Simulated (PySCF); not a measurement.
**UHF on Ds⁷⁵⁺ (darmstadtium, charge +75)**

Configuration: [Ar] 3d10 4s2 4p5, 2P determinant. All numbers are calculated (PySCF 2.14, the spin-free X2C one-electron Hamiltonian (Gaussian nucleus), in an even-tempered Gaussian basis (17 s from 14 bohr⁻², ratio 2.5; 14 p from 19 bohr⁻², ratio 2.5; 7 d from 33 bohr⁻², ratio 2.5; 4 f from 89 bohr⁻², ratio 2.7; 4 g from 130 bohr⁻², ratio 2.7)).

```json
{
  "Total energy": "-39394.369738 hartree",
  "One-electron energy": "-44768.7209 hartree",
  "Hartree (Coulomb) energy": "5842.3225 hartree",
  "Exchange energy": "-467.9714 hartree",
  "⟨S²⟩": "0.7502",
  "⟨L²⟩": "2.001",
  "Sum of ⟨r⟩": "3.968 bohr",
  "Sum of ⟨r²⟩": "0.7089 bohr²",
  "Traceless quadrupole moment −½Σ⟨3z² − r²⟩ along its main axis": "0.0259 e·bohr²"
}
```

| shell | electrons | mean orbital energy (eV) | spread (eV) | rms radius, mean of both spins (bohr) |
| --- | --- | --- | --- | --- |
| 1s α | 1 | -188233.8 | 0 | 0.0112 |
| 1s β | 1 | -188229.5 | 0 | 0.0112 |
| 2s α | 1 | -42255.0 | 0 | 0.0458 |
| 2s β | 1 | -42252.5 | 0 | 0.0458 |
| 2p α | 3 | -33866.8 | 5.578 | 0.0460 |
| 2p β | 3 | -33862.1 | 4.463 | 0.0460 |
| 3s α | 1 | -14921.4 | 0 | 0.117 |
| 3s β | 1 | -14916.7 | 0 | 0.117 |
| 3p α | 3 | -12615.7 | 9.688 | 0.125 |
| 3p β | 3 | -12609.7 | 3.567 | 0.125 |
| 3d α | 5 | -11015.4 | 8.770 | 0.116 |
| 3d β | 5 | -11012.6 | 4.641 | 0.116 |
| 4s α | 1 | -7182.8 | 0 | 0.235 |
| 4s β | 1 | -7160.3 | 0 | 0.235 |
| 4p α | 3 | -6319.5 | 12.563 | 0.255 |
| 4p β | 2 | -6309.4 | 0 | 0.255 |

Spin-orbit coupling, absent here, splits the open shell strongly.

Densities and radii are taken from the X2C orbitals without a picture-change correction, which distorts them close to the nucleus.

Spin-orbit constants ζ (cm⁻¹) from the X2C one-electron operator on these orbitals: bare nucleus, nucleus screened by l(l+1)(2l+1)/3 electrons, and screened by the Breit-Pauli mean field of the electrons.

| shell | bare | screened nucleus | mean field |
| --- | --- | --- | --- |
| 2p | 42450000 | 41680000 | 41530000 |
| 3p | 10830000 | 10630000 | 10610000 |
| 3d | 1512000 | 1374000 | 1349000 |
| 4p | 3772000 | 3704000 | 3696000 |

To first order the Landé constant is A = -3696000 cm⁻¹, so the lowest level has J = 3/2 and lies 229 eV below the centre of the term. First order in ζ underestimates the shift of the j = l − 1/2 level at high Z.

Run time: the PySCF run behind this took 33 s on one thread of Arm Neoverse N1. The host was shared, so the time is rough. Work shared with other runs, such as the integrals, isn't counted.
